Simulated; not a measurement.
Molecule: C4H5GeS, net charge -1, singlet state. It need not be the lowest isomer of its formula. Whether it binds its extra electron was not tested at this geometry. 
Geometry from a B3LYP-D3(BJ)/def2-TZVP optimisation:
```xyz
11

Ge    -1.6980     0.0779    -0.0661
C      0.2136     0.1822    -0.0183
C      0.9908     1.3210    -0.1508
C      2.4183     1.1620    -0.0823
C      2.6734    -0.1589     0.1092
S      1.2087    -1.2097     0.2071
H     -2.3527    -0.4687     1.2334
H     -2.2787     1.4992    -0.2821
H     -2.2731    -0.8071    -1.2073
H      0.5069     2.2846    -0.3002
H      3.6162    -0.6824     0.2125
```
Charge -1, spin multiplicity 1.

Total electronic energies in hartree. Correlated levels leave the core frozen unless marked. Spin-orbit coupling is left out. The frozen core is the preceding noble-gas configuration, with the filled d and f shells of earlier blocks. No relativistic terms. CBS(X,Y): correlation extrapolated as X^-3; Hartree-Fock from the larger set. [CCSD(T)-MP2]/basis is that difference in the basis named.

The Hartree-Fock reference is unstable (checked in the largest basis), which strains HF and MP2. 

```csv
level,program,energy (Eh)
HF/6-31G,unnamed code,-2626.70463
RI-HF/def2-TZVPP,unnamed code,-2627.25884
revPBE-D3(BJ)/def2-TZVPD,unnamed code + dftd3,-2630.41110
revPBE/def2-TZVPD,unnamed code,-2630.38181
B3LYP-D4/def2-TZVPD,unnamed code + dftd4,-2630.73983
PBE0-D3(BJ)/def2-TZVPD,unnamed code + dftd3,-2630.07206
PBE0-D4/def2-TZVPD,unnamed code + dftd4,-2630.07320
PBE0/def2-TZVPD,unnamed code,-2630.06129
BHLYP/def2-TZVPD,unnamed code,___
r2SCANh-D4/def2-TZVPD,unnamed code + dftd4,-2630.51203
HSE06-D3(BJ)/def2-TZVPD,unnamed code + dftd3,-2630.05477
HSE06-D4/def2-TZVPD,unnamed code + dftd4,-2630.05713
CAM-B3LYP-D3(BJ)/def2-TZVPD,unnamed code + dftd3,-2630.69581
PBE-QIDH/def2-TZVPD,unnamed code,___
MP2/def2-SVP,unnamed code,-2627.43919
MP2/def2-QZVPPD,unnamed code,-2628.33724
RI-MP2/def2-QZVPP,unnamed code,-2628.33414
SCS-MP2/STO-3G,unnamed code,-2597.52420
SCS-MP2/6-31G*,unnamed code,-2627.57090
CCSD/def2-SVP,unnamed code,-2627.48337
"RI-MP2/CBS(def2-TZVPPD,def2-QZVPPD)+[CCSD(T)-MP2]/def2-SVPD",unnamed code,-2628.4653
"RI-MP2/CBS(def2-TZVPPD,def2-QZVPPD)+[CCSD(T)-MP2]/def2-QZVPPD",unnamed code,-2628.4628
"CCSD(T)/CBS(def2-TZVPPD,def2-QZVPPD)",unnamed code,-2628.4581
```

**Question.** Complete the blanks.

**Answer.** 
- BHLYP/def2-TZVPD, energy (Eh): -2630.51732
- PBE-QIDH/def2-TZVPD, energy (Eh): -2629.56596
